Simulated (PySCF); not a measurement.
## How the electrostatic solvation energy scales with the dielectric constant

System: methyl acrylate (C₄H₆O₂, SMILES C=CC(=O)OC), singlet, at a GFN2-xTB geometry. Level: M062X/6-31G run with PySCF. Sums are taken with unrounded values, so a last digit can differ.

IEF-PCM at a fixed geometry gives E(solvent) - E(gas) = -5.72 kcal/mol in dimethylsulfoxide (ε = 46.826). Other solvents: methanol (ε = 32.613), n-hexane (ε = 1.8819).

Problem. Estimate the other solvents by scaling with f(ε) = (ε - 1)/(2ε + 1) (Onsager, for a dipole).

Solution. f = 0.4842 for dimethylsulfoxide; each estimate is -5.72 × f(ε)/0.4842.
| solvent | f(ε) | estimate (kcal/mol) | IEF-PCM run (kcal/mol) |
|---|---|---|---|
| methanol | 0.4774 | -5.64 | -5.64 |
| n-hexane | 0.1851 | -2.19 | -2.15 |
The scaling leaves out higher multipoles, the cavity's shape and the solute's polarisation. Cavity and dispersion terms are in neither column.
